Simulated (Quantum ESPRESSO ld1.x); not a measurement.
Results of a calculation; reference values are marked as such.
Question: The aim is the astatine ion At3+ in [Hg] 6p2. What will ld1.x (Quantum ESPRESSO 7.5) do with this input?

```
 &input
    zed=85.0,
    iswitch=1,
    rel=0,
    dft='PBESOL',
    config='[Hg] 6p2 6p2',
    prefix='ld1',
    max_out_wfc=37,
    file_charge='ld1.rho',
 /
```

Answer: Refused. The program stops in el_config with "wavefunction 6P found too many times": a shell may stand twice only as spin up and down (lsd = 1) or as its two j (rel = 2, l > 0), within their capacities.

Output (excerpt):

```
     Program LD1 v.7.5 starts

 %%%%%%%%%%%%%%%%%%%%%%%%%%%%%%%%%%%%%%%%%%%%%%%%%%%%%%%%%%%%%%%%%%%%%%%%%%%%%%
     Error in routine el_config (16):
     wavefunction 6P found too many times
 %%%%%%%%%%%%%%%%%%%%%%%%%%%%%%%%%%%%%%%%%%%%%%%%%%%%%%%%%%%%%%%%%%%%%%%%%%%%%%

     stopping ...
```

Run on one thread of a shared host, so times are rough (Intel(R) Xeon(R) Processor @ 2.60GHz): 0.18 s of CPU time, 1.1 s wall, peak memory 26 MiB.
